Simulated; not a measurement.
Reactions of C5H13N (`CCCCNC`).

Computed with an electronic-structure code on PBE0-D4/def2-TZVP structures; ΔE is electronic, products minus reactants. CCSD(T)/CBS is the MP2 limit (def2-TZVPP, def2-QZVPP) plus CCSD(T) − MP2 in def2-TZVPP, frozen cores. This one scheme is used for every species. DFT in def2-TZVPP. B3LYP here is the variant with VWN-RPA as its local correlation; programs differ in this. Triplets are unrestricted, without spin–orbit coupling. def2 core potentials past Kr. For Mg, Se, Te outer-core shells are correlated without core-valence functions, which leaves a few kJ/mol of doubt a bond. Scalar relativity is left out up to krypton. One conformer a species, not always the lowest.

```
                                                      reaction  PBE0-D4 (eV)  B3LYP-D4 (eV)  MP2/CBS(def2) (eV)  CCSD(T)/CBS(def2) (eV)
            `CCCCNC` + `[AlH2][SeH]` → `C[Se][AlH2]` + `CCCNC`          0.12           0.10                0.11                    0.13
               `CCCCNC` + `C[Te]C=N` → `C[Te]C(C)=N` + `CCCCN`         -0.56          -0.55               -0.64                   -0.59
                               `CCCCNC` + NH₃ → `CNCCN` + `CC`          0.28           0.27                0.38                    0.34
                           `CCCCNC` + `C=N` → `C=NCNC` + `CCC`         -0.05          -0.07               -0.02                   -0.01
                   `CCCCNC` + `FC(F)F` → `CCC(F)(F)F` + `CCNC`         -0.34          -0.34               -0.32                   -0.35
                           `CCCCNC` + `CCO` → `CCCOCC` + `CNC`          0.37           0.32                0.44                    0.39
                        `CCCCNC` → `[CH2]` (triplet) + `CCCNC`          4.49           4.43                4.66                    4.53
`CCCCNC` + `[OH][Mg][O][SiH3]` → `C[O][Mg][O][SiH3]` + `CCCNC`          0.59           0.53                0.68                    0.62
                               `CCCCNC` + H–F → `CCF` + `CCNC`          0.34           0.25                0.53                    0.42
                             `CCCCNC` + H₂O → `CCCCO` + CH₃NH₂          0.25           0.23                0.35                    0.29
```

Largest T1 diagnostic: 0.012, for `C[Te]C(C)=N`.

Wall times of runs on species here (2 to 19 atoms): PBE0-D4/def2-TZVPP single point (27 runs), 0.15 to 19 s each on 2 to 4 threads, plus one NVIDIA H100 GPU for 2 of the runs; PBE0-D4/def2-TZVP vibrational analysis (21 runs), 0.8 s to 3.7 min each on 2 to 4 threads, plus one NVIDIA H100 GPU for one of the runs. They ran on various AMD EPYC, Arm Neoverse and Intel Xeon processors (where recorded). Some hosts and some GPUs were shared, so the times are rough. The program was a development build.
